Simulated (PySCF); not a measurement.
**Astatine: a sound run and one with changed settings**

Sound run: At [Xe] 4f14 5d10 6s2 6p5, At⁺ [Xe] 4f14 5d10 6s2 6p4. Computed with PySCF 2.14 in aug-cc-pVDZ-PP with ECP60MDF (5s4p3d, 32 functions), with a scalar-relativistic core potential. In the sound run the correlated levels freeze 5s2 5p6 5d10 outside the core potential. The sound run starts from symmetry-adapted Hartree-Fock orbitals and uses a fine grid where one is needed.

A second run was set up differently.

| species | method | sound run (hartree) | changed run (hartree) | converged |
| --- | --- | --- | --- | --- |
| At | MP2 | -261.42511 | -261.46096 | yes |
| At⁺ | MP2 | -261.07389 | -261.10721 | yes |

Ionisation energy of At:

| method | sound run (eV) | changed run (eV) |
| --- | --- | --- |
| UHF | 9.027 | 9.027 |
| MP2 | 9.557 | 9.626 |
| SCS-MP2 | 9.541 | 9.576 |

Question: What was changed?
A. too few SCF iterations
B. a valence shell is frozen
C. all electrons correlated in a valence basis
D. level shift left on

Answer: C. A valence basis has no tight correlating functions, so it recovers only part of the core correlation, and not evenly between atom and ion.

Timing: 12 of the runs behind this (PySCF) took 0.01 to 0.92 s of wall time each (median 0.15 s), on one thread of Intel Xeon Platinum 8375C. The hosts were shared with other jobs. Work shared with other runs, such as the integrals, isn't counted.
